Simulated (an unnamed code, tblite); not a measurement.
Removing and adding an electron: Cd(OMe)2 (C2H6CdO2). The state is a singlet with charge 0. Geometry: B3LYP-D4/def2-SVP. The unnamed code, gas phase; energy differences of separate SCF runs; the oxidised species was run as a doublet alone; the reduced species was run as a doublet alone.

```xyz
11

Cd   -0.0003    0.0036   -0.0040
O    -0.0602    1.5323    1.2466
C     1.0843    2.1622    1.7525
H     1.7437    1.4917    2.3438
H     0.7662    2.9734    2.4357
H     1.7185    2.6356    0.9730
O     0.0596   -1.5248   -1.2548
C    -1.0842   -2.1631   -1.7515
H    -1.7183   -2.6266   -0.9659
H    -0.7655   -2.9833   -2.4235
H    -1.7440   -1.5010   -2.3518
```

In the def2 sets Cd takes a core potential; there is no spin–orbit coupling. The xTB rows come from tblite. Correlated methods freeze 4 core orbitals; core or outer-core shells of Cd are correlated, in sets that lack core-valence functions. The rows differ in basis, and correlated rows in double-zeta sets carry the largest basis error. In CCSD on the charge 1 doublet the largest single amplitude is 0.20, so its Hartree–Fock determinant may place the open shell otherwise than the density functionals do.

```csv
level,−HOMO (eV),vertical IE (eV),−LUMO (eV),vertical EA (eV),HOMO–LUMO gap (eV),IE − EA (eV)
GFN1-xTB,11.19,13.97,7.75,4.91,3.45,9.06
HF/def2-SVP,–,7.96,–,–,–,–
PBE-D4/def2-TZVP,5.54,8.41,2.41,–,3.12,–
r2SCAN-D4/def2-TZVP,5.82,8.53,2.18,–,3.64,–
PBE0-D4/def2-TZVP,7.05,8.90,1.52,–,5.53,–
MP2/def2-SVP,–,9.44,–,–,–,–
```

Problem. Estimate the rows for GFN2-xTB, PBE-D4/def2-TZVPD, r2SCAN-D4/def2-TZVPD, PBE0-D4/def2-TZVPD, CCSD/def2-SVP, CCSD(T)/def2-SVP.

Solution. 
| level | −HOMO (eV) | vertical IE (eV) | −LUMO (eV) | vertical EA (eV) | HOMO–LUMO gap (eV) | IE − EA (eV) | remarks |
| --- | --- | --- | --- | --- | --- | --- | --- |
| GFN2-xTB | 10.70 | 13.49 | 7.84 | 4.25 | 2.85 | 9.24 | – |
| PBE-D4/def2-TZVPD | 5.61 | – | 2.48 | 0.15 | 3.13 | – | HOMO above zero (-1 doublet) |
| r2SCAN-D4/def2-TZVPD | 5.87 | – | 2.22 | 0.07 | 3.65 | – | HOMO above zero (-1 doublet) |
| PBE0-D4/def2-TZVPD | 7.10 | – | 1.59 | 0.05 | 5.51 | – | HOMO above zero (-1 doublet) |
| CCSD/def2-SVP | – | 9.05 | – | – | – | – | – |
| CCSD(T)/def2-SVP | – | 9.04 | – | – | – | – | – |

   A HOMO above zero means that the electron is unbound at that level or that self-interaction error raises the level; the energy of removing that electron tells which. Raw xTB energy differences between charge states are shifted by several eV; the methods need an empirical correction for them.

Time and hardware: 20 timed runs behind this (inputs of 11 atoms), on Arm Neoverse V1. Among them: PBE-D4/def2-TZVP single point in the unnamed code (2 runs), 1.6 to 3.3 s each on 4 threads; PBE0-D4/def2-TZVP single point in the unnamed code (2 runs), 2.3 to 7.5 s each on 4 threads; PBE0-D4/def2-TZVPD single point in the unnamed code (2 runs), 3.1 to 8 s each on 4 threads; r2SCAN-D4/def2-TZVPD single point in the unnamed code (2 runs), 4.3 to 11 s each on 4 threads; CCSD(T)/def2-SVP single point in the unnamed code (2 runs), 20 to 98 s each on 4 threads. The times give a sense of scale, and aren't a controlled comparison. The hosts were shared, and the unnamed code was a development build.
